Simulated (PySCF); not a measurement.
C4H5F3OS.
Geometry (PBE0-D3(BJ)/def2-SVP, Å), atoms numbered from 1 in this order:
```
atom  x, y, z in Å
C1    -2.1794   -0.4621   -0.2238
C2    -1.3722    0.8174   -0.3147
S3     0.2827    0.5829   -1.0276
C4     1.1068    0.0040    0.4160
O5     0.6105   -0.1573    1.4956
C6     2.6138   -0.2614    0.1838
F7     3.1290   -0.9118    1.2092
F8     3.2624    0.8917    0.0383
F9     2.8001   -0.9800   -0.9209
H10   -1.6995   -1.1784    0.4576
H11   -2.2942   -0.9367   -1.2091
H12   -3.1841   -0.2426    0.1706
H13   -1.8483    1.5603   -0.9719
H14   -1.2286    1.2768    0.6744
```

Computed with PySCF at PBE0/pcSseg-1 and B3LYP/def2-SVPD, non-relativistic, on one gas-phase PBE0-D3(BJ)/def2-SVP geometry that isn't relaxed in the solvent. The solvent is an IEF-PCM continuum (van der Waals radii × 1.2). Specific hydrogen bonds and non-electrostatic terms are outside this model.

Gas phase at PBE0/pcSseg-1: HOMO -8.00 eV, LUMO -1.57 eV, dipole 2.84 D.

What does the continuum do to the energy, the frontier levels and the dipole at PBE0/pcSseg-1 in chloroform, dichloromethane and methanol?

```
        solvent      ε  E(solvent) − E(gas) (kJ/mol)  polarisation term (kJ/mol)  distortion of the solute (kJ/mol)  HOMO (eV)  LUMO (eV)  dipole (D)
     chloroform  4.711                        -11.40                      -12.47                               1.07      -7.90      -1.54        3.35
dichloromethane   8.93                        -13.63                      -15.15                               1.52      -7.88      -1.53        3.45
       methanol  32.61                        -15.66                      -17.68                               2.02      -7.87      -1.53        3.53
```

Polarisation term: ½ Σ q·V over the induced surface charges. Distortion: the rise of the solute's own energy as its density leaves the gas-phase optimum. From chloroform to methanol the lowering changes by a factor 1.37, Onsager's factor (ε − 1)/(2ε + 1) by 1.34 and ε itself by 6.9.

Which radius a makes the point-dipole formula ΔE = −[(ε − 1)/(2ε + 1)]·μ²/a³ give the value in methanol, with the gas-phase dipole?

μ = 1.117 au and |ΔE| = 0.00597 Eh give a = 2.46 Å; the farthest nucleus lies 3.48 Å from the centroid of the nuclei, so such a sphere wouldn't even hold the nuclei. The formula assumes a rigid point dipole at the centre of a sphere.

Give the dipole vector in the frame of the coordinates (D, pointing from negative to positive charge), gas and methanol.

Gas (-2.53, 0.69, -1.09), solvent (-3.08, 0.94, -1.46). Its length changes by +24 % and its direction by 2°.

Which Hirshfeld charges (PBE0/pcSseg-1) respond most in chloroform (means over atoms taken as equivalent)?

```csv
atoms,environment,gas (e),solvent (e),change
O5,carbonyl oxygen,-0.202,-0.218,-0.016
H13/H14,methylene hydrogen,+0.049,+0.054,+0.005
C2,sp3 carbon bound to sulfur,-0.060,-0.055,+0.005
F7/F8/F9,fluorine of a CF3 group,-0.083,-0.085,-0.002
C4,thioester carbonyl carbon,+0.101,+0.103,+0.002
H10/H11/H12,methyl hydrogen,+0.044,+0.045,+0.001
S3,sulfur bonded to 2 C,+0.051,+0.052,+0.001
C6,CF3 carbon,+0.247,+0.248,+0.001
C1,methyl carbon,-0.118,-0.117,+0.001
```

Which Mayer bond orders change most in chloroform?

```
  bond  length (Å)    gas  solvent  change
 C4–O5       1.199  1.938    1.920  -0.018
 S3–C4       1.760  1.068    1.082  +0.014
 C2–S3       1.817  0.987    0.979  -0.008
 C6–F7       1.319  1.049    1.042  -0.007
C2–H13       1.100  0.940    0.935  -0.005
 C4–C6       1.548  0.869    0.873  +0.004
 C1–C2       1.516  1.021    1.023  +0.002
 C6–F8       1.331  1.009    1.007  -0.002
```

Gas phase at B3LYP/def2-SVPD: HOMO -7.80 eV, LUMO -1.94 eV, dipole 3.11 D.

What does the continuum do to the energy, the frontier levels and the dipole at B3LYP/def2-SVPD in chloroform and dichloromethane?

```tsv
solvent	ε	E(solvent) − E(gas) (kJ/mol)	polarisation term (kJ/mol)	distortion of the solute (kJ/mol)	HOMO (eV)	LUMO (eV)	dipole (D)
chloroform	4.711	-12.03	-13.45	1.42	-7.68	-1.89	3.74
dichloromethane	8.93	-14.42	-16.47	2.05	-7.66	-1.89	3.87
```

How does the static polarisability (B3LYP/def2-SVPD, frozen core, with the continuum's full static response) change?

```json
{"medium": "gas", "isotropic (au)": "76.3", "principal values (au)": "61.2, 75.2, 92.4", "⟨r²⟩ of the electrons (bohr²)": "1508.2"}
{"medium": "chloroform", "isotropic (au)": "93.5", "principal values (au)": "75.2, 95.1, 110.2", "⟨r²⟩ of the electrons (bohr²)": "1507.6"}
{"medium": "dichloromethane", "isotropic (au)": "97.7", "principal values (au)": "78.9, 100.0, 114.2", "⟨r²⟩ of the electrons (bohr²)": "1507.5"}
```

The isotropic value in dichloromethane is 1.28 times the gas-phase one; no cavity-field correction is applied. ⟨r²⟩ is taken about the centre of nuclear charge.

Time: 24 s. Hardware: one thread of an Arm Neoverse V1, shared host. This is the whole shielding run at PBE0/pcSseg-1 in methanol, SCF included.
